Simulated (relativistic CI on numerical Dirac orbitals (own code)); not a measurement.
Level scheme of Rf90+

These numbers are calculated, not measured: Dirac-Coulomb-Breit CI, KLI orbitals optimised for each configuration, QED by a radiative potential, unscaled Slater integrals (own radial code, finite nucleus).

Configuration list (outside the closed core [Ne]): 3s2 3p2, 3s2 3p 3d, 3s 3p3, 3s2 3d2, 3p4, 3s 3p2 3d, 3p2 3d2, 3s 3p 3d2, 3p3 3d, 3s2 3d 4s, 3s2 3d 4p, 3s2 3p 4s, 3s2 3p 4p, 3s 3p 3d 4s, 3p3 4s, 3s2 3p 4d. Levels of other configurations are missing.

The lowest level is 3s2 3p2 3P_0, with 67 % of that term; Hund's rules for 3s2 3p2 give 3P with J = 0, in agreement.

```tsv
No.	Configuration	Term	J	E (10³ cm⁻¹)	%	Next component (%)	Landé g
1	3s2 3p2	3P	0	0.0	67	33 1S	
2	3s2 3p2	3P	1	15875.4	100		1.474
3	3s2 3p2	1D	2	15976.9	66	34 3P	1.136
4	3s 3p3	3P°	2	18314.9	48	23 5S°	1.455
5	3s 3p3	1P°	1	18571.7	21	20 3D°	1.017
6	3s2 3p 3d	3F°	2	18598.5	73	19 1D°	0.755
7	3s2 3p 3d	3D°	1	19295.8	34	22 1P°	0.916
8	3s 3p2 3d	3D	1	21110.0	48	33 5F	0.461
9	3s 3p2 3d	3D	2	21211.2	30	17 3F	1.081
10	3s2 3p 3d	3P°	2	21988.8	47	35 3D°	1.265
11	3s2 3p 3d	3F°	3	22023.7	46	31 1F°	1.083
12	3s 3p2 3d	3D	3	24446.5	39	16 5D	1.311
13	3s 3p2 3d	3D	2	24636.8	26	24 3F	1.031
14	3s2 3p2	3P	2	31969.8	66	34 1D	1.301
15	3s2 3p2	1S	0	32224.1	66	32 3P	
16	3s 3p3	3D°	2	34029.2	50	43 5S°	1.490
17	3s 3p3	3D°	3	34282.4	94	3 3s2 3p 3d 3F°	1.289
18	3s 3p3	3P°	0	34364.6	75	25 3s2 3p 3d 3P°	
19	3s 3p3	1D°	2	34512.1	43	21 3s2 3p 3d 3D°	1.106
20	3s 3p3	3P°	1	34558.1	22	21 3s2 3p 3d 3P°	1.213
21	3s 3p3	3P°	1	34773.5	35	25 3S°	1.303
22	3s2 3p 3d	3F°	3	34971.1	49	38 1F°	1.054
23	3s2 3p 3d	3P°	0	35135.0	75	25 3s 3p3 3P°	
24	3s2 3p 3d	3P°	1	35142.4	34	26 3D°	1.134
25	3s 3p3	1D°	2	35173.1	34	28 3s2 3p 3d 3D°	1.039
26	3s 3p2 3d	5F	2	36622.0	36	22 3F	1.066
27	3s 3p2 3d	5D	0	36678.2	77	17 3P	
28	3s 3p2 3d	5D	1	36703.7	47	24 5F	1.076
29	3s 3p2 3d	5F	3	36779.4	39	36 3F	1.093
30	3s 3p2 3d	3G	4	37002.1	33	27 3F	1.113
31	3p4	3P	2	37033.6	31	16 1D	1.252
32	3s 3p2 3d	3F	2	37147.4	48	12 3s2 3d2 3F	0.899
33	3p4	1S	0	37236.3	34	25 3s 3p2 3d 3P	
34	3s 3p2 3d	3D	3	37290.3	26	25 1F	1.103
35	3s 3p2 3d	3P	1	37359.8	22	20 3D	1.277
36	3s 3p2 3d	3G	3	37385.5	29	26 3F	1.041
37	3s 3p2 3d	3D	1	37401.0	42	18 5P	1.093
38	3s 3p2 3d	3D	2	37469.9	25	13 3p4 3P	1.219
39	3s2 3d2	3F	2	37717.4	23	21 3s 3p2 3d 3F	0.977
40	3s 3p2 3d	3D	1	37787.6	36	27 1P	0.992
41	3s2 3p 3d	3F°	4	37797.0	99		1.222
42	3s2 3d2	3P	0	37825.1	25	25 3p4 1S	
43	3s2 3p 3d	1D°	2	37935.5	45	43 3P°	1.193
44	3s2 3p 3d	3D°	3	38168.8	68	30 1F°	1.203
45	3s2 3d2	3F	2	38212.5	31	17 3s 3p2 3d 3F	0.897
46	3s2 3p 3d	1P°	1	38316.2	61	28 3P°	1.065
47	3s 3p2 3d	3P	0	38532.4	34	33 3s2 3d2 3P	
48	3s 3p 3d2	5G°	2	39441.9	34	26 3F°	0.691
49	3p3 3d	3P°	0	39720.2	41	22 3s 3p 3d2 3P°	
50	3s 3p 3d2	3G°	3	39735.8	22	18 3F°	0.970
51	3p3 3d	3D°	2	39770.7	18	18 3s 3p 3d2 5G°	0.855
52	3s 3p2 3d	5D	4	39806.3	46	35 5F	1.359
53	3p3 3d	3D°	1	39839.7	29	22 3P°	0.999
54	3p3 3d	3F°	3	39988.8	20	17 1F°	1.027
55	3s 3p2 3d	3P	2	40071.9	33	17 5P	1.339
56	3s 3p2 3d	3G	5	40093.0	65	35 5F	1.239
57	3s 3p2 3d	3F	3	40188.9	36	34 5P	1.307
58	3s 3p 3d2	3D°	1	40294.7	32	20 5F°	0.803
59	3s 3p2 3d	3D	3	40318.2	61	11 3F	1.249
60	3s 3p 3d2	3P°	0	40326.7	33	28 5D°	
61	3s 3p2 3d	3P	1	40360.1	32	30 3D	1.158
62	3s 3p2 3d	3F	4	40376.6	42	32 1G	1.150
63	3s 3p 3d2	3D°	1	40405.2	21	21 3P°	1.059
64	3s 3p2 3d	1D	2	40426.0	34	23 3P	1.092
65	3s 3p 3d2	3D°	2	40456.7	24	13 5F°	1.100
66	3s 3p2 3d	3D	3	40483.5	34	19 3s2 3d2 3F	1.151
67	3s 3p2 3d	3F	4	40512.1	53	20 3G	1.145
68	3s 3p2 3d	3D	1	40543.7	27	25 3P	1.103
69	3s 3p2 3d	3P	2	40689.3	20	17 3D	1.163
70	3s 3p2 3d	3F	3	40715.6	28	28 1F	1.125
```

Energies count from the lowest computed level; ° marks odd parity.

The mean weight of the leading LS term, summed over parents, in these 70 levels is 43 %, and that of the leading jj configuration (from the same eigenvectors) 85 %, so jj coupling describes them better and the LS labels are nominal.

At this charge energies of transitions that change n are usually good to better than 1 %, and those within a shell (Δn = 0) to a few per cent.

LS names give the leading component of a level, which can be under half, so a name can repeat, a term be missing and a line seem to break the LS rules.

Timing: the calculation behind this took 1.2 s on one thread (processor not recorded).
